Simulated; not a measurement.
`NBCCN` + `N=CO` → `N=COBN` + `CCN`  (ligand exchange at a B–C bond)

Isolated molecules relaxed with PBE0-D4/def2-TZVP; ΔE leaves out vibrations. CCSD(T)/CBS adds triple-zeta CCSD(T) − MP2 to the extrapolated MP2 energy (def2 sets, frozen cores). This one scheme is used for every species. Functionals use def2-TZVPP. B3LYP here is the variant with VWN-RPA as its local correlation; programs differ in this. One conformer a species, not always the lowest.

```csv
level,ΔE (kJ/mol),difference from CCSD(T)/CBS
PBE-D4,-99.4,5.9
r2SCAN-D4,-104.9,0.4
PBE0-D4,-101.3,4.0
B3LYP-D4,-109.4,-4.1
ωB97X-V,-103.7,1.6
ωB97M-V,-103.5,1.8
B2PLYP,-108.9,-3.6
PBE,-99.9,5.4
r2SCAN,-105.3,0.0
PBE0,-101.9,3.4
B3LYP,-109.9,-4.6
HF/def2-TZVPP,-115.8,-10.5
MP2/def2-TZVPP,-104.1,1.2
SCS-MP2/def2-TZVPP,-105.7,-0.4
CCSD/def2-TZVPP,-105.2,0.1
CCSD(T)/def2-TZVPP,-104.9,0.4
HF/def2-QZVPP,-116.6,-11.3
MP2/def2-QZVPP,-104.6,0.7
SCS-MP2/def2-QZVPP,-106.2,-0.9
HF/CBS(def2),-116.7,-11.4
MP2/CBS(def2),-104.5,0.8
CCSD/CBS(def2),-105.6,-0.3
CCSD(T)/CBS,-105.3,0
```

Largest T1 diagnostic among the species: 0.014.

In def2-TZVPP, CCSD(T) changes the Hartree–Fock value by +10.9 kJ/mol (the triples alone add +0.3 kJ/mol) and MP2 changes it by +11.7 kJ/mol.

CCSD(T)/CBS has its own doubt, a few kJ/mol and more with outer-core shells, so smaller differences from it don't rank the levels.

Wall-clock times of runs on species here (6 to 14 atoms): PBE-D4/def2-TZVPP single point (4 runs), 0.9 to 3.4 s each on 2 to 4 threads; CCSD(T)/def2-QZVPP single point, 9.2 min on 2 threads. They ran on various Arm Neoverse and Intel Xeon processors (where recorded). Some hosts were shared, so the times are rough. The program was a development build.
